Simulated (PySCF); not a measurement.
Positional isomers: silole formyl+trifluoromethyl. Isolated molecules, 0 K electronic values unless said otherwise. One relaxed conformer stands for each flexible species; it need not be the lowest. Strings in code marks are SMILES.

The LUMO from two functionals at the same geometries (B3LYP-D3(BJ)/def2-SVP), both in PySCF: PBE-D3(BJ)/def2-TZVP and B3LYP-D3(BJ)/def2-TZVP. B3LYP has the VWN-RPA correlation part, as in Gaussian. 

```csv
species,PBE-D3(BJ)/def2-TZVP (eV),B3LYP-D3(BJ)/def2-TZVP (eV)
`C(F)(F)(F)C1=C([SiH2]C=C1)C=O` (O–C–C–Si torsion 0°),-3.91,-3.25
`[SiH2]1C=CC(=C1C(F)(F)F)C=O` (O–C–C–C torsion 180°),-3.97,-3.30
`O=CC1=CC(C(F)(F)F)=C[SiH2]1` (O–C–C–Si torsion 0°),-3.86,-3.18
`O=CC1=CC=C(C(F)(F)F)[SiH2]1` (O–C–C–Si torsion 180°),-4.02,-3.37
`C(=O)C1=CC=C[Si@@H]1C(F)(F)F` (O–C–C–Si torsion 1°),-3.82,-3.17
`O=CC1=C[SiH2]C(C(F)(F)F)=C1` (O–C–C–C torsion 180°),-3.83,-3.14
`O=CC1=C[SiH2]C=C1C(F)(F)F` (O–C–C–C torsion 0°),-3.82,-3.12
`O=CC1=C[Si@@H](C(F)(F)F)C=C1` (O–C–C–C torsion 180°),-3.79,-3.10
`O=C[Si@@H]1C=CC(C(F)(F)F)=C1` (O–C–Si–C torsion 129°),-3.25,-2.61
`O=C[Si@@H]1C=CC=C1C(F)(F)F` (O–C–Si–C torsion 113°),-3.36,-2.72
```

Over these rows, drawn at random from the members with no instability flagged (it was tested for open shells, ions and some series alone), PBE minus B3LYP-D3(BJ): mean -0.66 eV, from -0.70 eV to -0.63 eV.
